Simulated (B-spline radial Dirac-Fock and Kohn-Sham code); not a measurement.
## Ionisation of each subshell: Po²⁸⁺

System: the Po²⁸⁺ ion, configuration [Kr] 4d10 4f10; nuclear rms radius 5.5628 fm (A = 209).

Level of theory: Dirac-Fock energy differences between relaxed states, corrected for Breit and QED terms; a B-spline atomic structure program. Electron correlation is not included. Energies are counted from the vacuum level.

All terms are in eV, carry their sign (relaxation lowers the binding energy) and add up to the binding energy; ⟨r⟩ is the mean radius of the orbital in the initial state.

```
subshell  −ε (Koopmans)  relaxation    Gaunt  retardation      QED  binding energy  ⟨r⟩ (bohr)
      1s        94614.4      -79.55  -387.08        36.55  -185.89         93998.4       0.016
      2s        17940.7      -41.46   -45.24         3.39   -29.10         17828.3       0.065
   2p1/2        17250.5      -46.51   -76.91         7.87    -1.18         17133.7       0.053
   2p3/2        14789.5      -42.08   -50.97        11.50    -3.44         14704.5       0.062
      3s         5072.0      -17.68    -8.93         0.66    -6.87          5039.2       0.168
   3p1/2         4762.1      -18.90   -15.19         1.34    -0.49          4728.9       0.158
   3p3/2         4200.1      -16.75    -9.78         2.31    -0.92          4175.0       0.175
   3d3/2         3701.0      -19.68    -6.96         0.68     0.47          3675.5       0.152
   3d5/2         3583.4      -18.92    -4.94         0.73     0.16          3560.4       0.157
      4s         1828.4       -3.78    -2.35         0.20    -1.86          1820.6       0.363
   4p1/2         1691.1       -3.88    -3.85         0.36    -0.12          1683.6       0.362
   4p3/2         1541.8       -3.13    -2.40         0.61    -0.24          1536.7       0.392
   4d3/2         1318.0       -3.33    -1.48         0.16     0.11          1313.5       0.389
   4d5/2         1289.0       -3.08    -0.98         0.18     0.03          1285.1       0.398
      4f         1003.2       -3.51    -0.13         0.01     0.07           999.7       0.387
```

For the deepest level, K (1s), the Breit terms make up -0.373 % of the binding energy, QED -0.198 % and orbital relaxation -0.085 %.

Spin-orbit splittings: 2p 2429.3 eV, 3p 553.9 eV, 3d 115.1 eV, 4p 146.9 eV, 4d 28.34 eV.

Going to the tabulated ground configuration of the next ion removes an electron from N6,7 (4f), computed at 999.7 eV. NIST lists 990 ± 50 eV as the ionisation energy of this species (theoretical), -9.65 eV from the computed value, within the stated uncertainty.
